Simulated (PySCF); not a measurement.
Compound: Zr(C5H4SH)Cl3, C5H5Cl3SZr (singlet state).
Bonds: Zr1–C2, Zr1–C4, Zr1–C5, Zr1–C6, Zr1–C7, Zr1–Cl13, Zr1–Cl14, Zr1–Cl15, C2–S3, C2–C4, C2–C7, C4–C5, C5–C6, C6–C7. Hydrogens: H8 on S3; H9 on C4; H10 on C5; H11 on C6; H12 on C7.

Method: PySCF 2.14.0, PBE0-D3(BJ)/def2-SVP geometry optimisation, gas phase, def2 core potentials past Kr.

Task: List the bond lengths, angles and torsions at this level.

Result: 
```json
{"bond": "Zr1–C2", "length (Å)": "2.499"}
{"bond": "Zr1–C4", "length (Å)": "2.486"}
{"bond": "Zr1–C5, Zr1–C6", "length (Å)": "2.490"}
{"bond": "Zr1–C7", "length (Å)": "2.500"}
{"bond": "Zr1–Cl13, Zr1–Cl14, Zr1–Cl15", "length (Å)": "2.359"}
{"bond": "C2–S3", "length (Å)": "1.755"}
{"bond": "C2–C4, C2–C7", "length (Å)": "1.420"}
{"bond": "S3–H8", "length (Å)": "1.350"}
{"bond": "C4–C5, C6–C7", "length (Å)": "1.417"}
{"bond": "C4–H9, C7–H12", "length (Å)": "1.089"}
{"bond": "C5–C6", "length (Å)": "1.414"}
{"bond": "C5–H10, C6–H11", "length (Å)": "1.089"}
```

Bonds in one row agree within 0.01 Å and their mean is given. A selection of angles:
```json
{"angle": "C2–Zr1–C4", "degrees": "33.1"}
{"angle": "C2–Zr1–C5", "degrees": "54.8"}
{"angle": "C2–Zr1–Cl13", "degrees": "94.4"}
{"angle": "C2–Zr1–Cl14", "degrees": "141.9"}
{"angle": "C2–Zr1–Cl15", "degrees": "100.1"}
{"angle": "C4–Zr1–C5", "degrees": "33.1"}
{"angle": "C4–Zr1–C6", "degrees": "54.8"}
{"angle": "C4–Zr1–C7", "degrees": "54.9"}
{"angle": "C4–Zr1–Cl13", "degrees": "127.1"}
{"angle": "C4–Zr1–Cl14", "degrees": "121.8"}
{"angle": "C4–Zr1–Cl15", "degrees": "85.1"}
{"angle": "C5–Zr1–C6", "degrees": "33.0"}
{"angle": "C5–Zr1–Cl13", "degrees": "139.0"}
{"angle": "C5–Zr1–Cl14", "degrees": "90.8"}
{"angle": "C5–Zr1–Cl15", "degrees": "105.5"}
{"angle": "C6–Zr1–Cl13", "degrees": "108.8"}
{"angle": "C6–Zr1–Cl14", "degrees": "87.7"}
{"angle": "C6–Zr1–Cl15", "degrees": "137.7"}
{"angle": "C7–Zr1–Cl14", "degrees": "115.8"}
{"angle": "C7–Zr1–Cl15", "degrees": "133.1"}
{"angle": "Cl13–Zr1–Cl14", "degrees": "105.1"}
{"angle": "Zr1–C2–S3", "degrees": "118.6"}
{"angle": "Zr1–C2–C4", "degrees": "72.9"}
{"angle": "S3–C2–C4", "degrees": "123.7"}
{"angle": "S3–C2–C7", "degrees": "128.4"}
{"angle": "C4–C2–C7", "degrees": "107.9"}
{"angle": "Zr1–C4–C2", "degrees": "73.9"}
{"angle": "Zr1–C4–C5", "degrees": "73.5"}
{"angle": "C2–C4–C5", "degrees": "107.9"}
{"angle": "Zr1–C5–C4", "degrees": "73.4"}
{"angle": "Zr1–C5–C6", "degrees": "73.7"}
{"angle": "C4–C5–C6", "degrees": "108.1"}
{"angle": "H8–S3–C2", "degrees": "96.0"}
```

Torsions: C4–Zr1–C2–S3 120° (anticlinal); C2–Zr1–C5–C4 -37° (synclinal); C2–Zr1–C6–C5 -78° (synclinal); H8–S3–C2–Zr1 71° (synclinal). The mirror-image conformer, all signs reversed, is as good.

Zr1 (zirconium bonded to 5 C and 3 Cl) has angles from 33.0° to 141.9°.

Point group: C1 (no symmetry element, even within 0.4 Å). No PBE0-D3(BJ)/def2-SVP frequencies stand behind this structure, so it isn't proved a minimum. Torsions: Zr1–C2–S3–H 71°, Zr1–C2–C4–Zr1 0°, Zr1–C2–C7–Zr1 0°, Zr1–C4–C5–Zr1 0°, Zr1–C5–C6–Zr1 0°.

Timing: the PBE0-D3(BJ)/def2-SVP geometry optimisation behind this (15 atoms in its input) took 7.4 min on one thread of Intel Xeon Platinum 8375C, with a peak memory of 1.1 GiB. The host was shared with other jobs.
